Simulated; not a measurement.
Results of a calculation; reference values are marked as such.
Isoelectronic series with 21 electrons, each ion in its NIST ground configuration. Code: a radial shooting solver on a logarithmic mesh with Libxc functionals. Model: Dirac Kohn-Sham, PBE, spin-unpolarised, spherical densities, point nucleus; open shells fill j = l - 1/2 first. Total energies (hartree) and orbital eigenvalues (hartree) (* marks an orbital that is empty in some or all of the ions):

\begin{tabular}{lrrrrrr}
ion & configuration & E (hartree) & 3d5/2* & 3d3/2 & 3p3/2 & 3p1/2 \\ \hline
Sc & [Ar] 3d1 4s2 & -764.06334 & -0.11818 & -0.11929 & -1.22891 & -1.24764 \\
Fe5+ & [Ar] 3d3 & -1265.63051 & -3.14932 & -3.15746 & -5.15885 & -5.22172 \\
Ga10+ & [Ar] 3d3 & -1903.84054 & -9.55032 & -9.57891 & -12.49222 & -12.66002 \\
Kr15+ & [Ar] 3d3 & -2680.22763 & -18.82108 & -18.89262 & -22.69764 & -23.06610 \\
Nb20+ & [Ar] 3d3 & -3597.60202 & -30.90448 & -31.05351 & -35.74482 & -36.45644 \\
Pd25+ & [Ar] 3d3 & -4659.51687 & -45.78117 & -46.05688 & -51.63642 & -52.89245 \\
Sb30+ & [Ar] 3d3 & -5870.29593 & -63.44392 & -63.91282 & -70.38711 & -72.46145 \\
Ba35+ & [Ar] 3d3 & -7235.1308 & -83.89100 & -84.63977 & -92.01871 & -95.27424 \\
Pm40+ & [Ar] 3d3 & -8760.2249 & -107.1238 & -108.2622 & -116.5584 & -121.4668 \\
Dy45+ & [Ar] 3d3 & -10452.9882 & -133.1458 & -134.8098 & -144.0383 & -151.2040 \\
Lu50+ & [Ar] 3d3 & -12322.2990 & -161.9621 & -164.3168 & -174.4950 & -184.6852 \\
Os55+ & [Ar] 3d3 & -14378.8595 & -193.5787 & -196.8221 & -207.9694 & -222.1520 \\
Tl60+ & [Ar] 3d3 & -16635.6841 & -228.0026 & -232.3691 & -244.5069 & -263.8988 \\
Rn65+ & [Ar] 3d3 & -19108.7897 & -265.2417 & -271.0055 & -284.1572 & -310.2882 \\
Pa70+ & [Ar] 3d3 & -21818.1958 & -305.3038 & -312.7834 & -326.9740 & -361.7730 \\
Cm75+ & [Ar] 3d3 & -24789.4241 & -348.1971 & -357.7589 & -373.0148 & -418.9277 \\
\end{tabular}

Time and hardware: 16 timed runs behind this took 0.09 to 0.18 s of wall time each (median 0.13 s), on one thread (processor not recorded).
